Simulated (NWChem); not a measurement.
```csv
,SMILES,formula,geometry optimised at
A,[AsH3],AsH3,PBE0/def2-SVP
B,FB(F)Cl,BClF2,PBE0/def2-SVP
C,[GaH3],GaH3,PBE0/def2-SVP
D,[BiH3],BiH3,PBE0/def2-SVP
```

Task: Rank by lowest singlet excitation energy, lowest first, as NWChem gives it at CAM-B3LYP/def2-SVPD, TDA; def2 core potentials past Kr.

Result: C (5.21 eV), D (6.27 eV), A (6.90 eV), B (7.88 eV)
